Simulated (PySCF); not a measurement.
Excitations are Tamm–Dancoff values on a coarser integration grid. The basis has no diffuse functions, so Rydberg states are missing or too high.

Cartesian coordinates (Å):
SMILES: O=S1C=c2ccccc2=C1
```xyz
16

O      4.1111    -0.3130     0.1543
S      2.6759    -0.3218    -0.2965
C      1.4642    -1.3595     0.3715
C      0.2285    -0.7236     0.2263
C     -1.0764    -1.2823     0.4164
C     -2.1921    -0.4861     0.2460
C     -2.0726     0.8836    -0.1613
C     -0.8374     1.4549    -0.3976
C      0.3514     0.6831    -0.1920
C      1.6780     1.0896    -0.3568
H      1.6921    -2.4074     0.5974
H     -1.1729    -2.3361     0.7167
H     -3.1942    -0.9076     0.4169
H     -2.9855     1.4836    -0.2941
H     -0.7505     2.5024    -0.7221
H      2.0804     2.0401    -0.7251
```
Charge 0, multiplicity 1.

Problem. Estimate the hole reorganisation energy (four-point), brightest of the four lowest singlets (TDA) and total energy that PBE-D3(BJ)/def2-TZVP // PBE-D3(BJ)/def2-SVP in PySCF 2.14.0 returns for this input.

Solution. 
hole reorganisation energy (four-point): 0.177 eV
brightest of the four lowest singlets (TDA): 3.36 eV
total energy: -781.3428 Ha
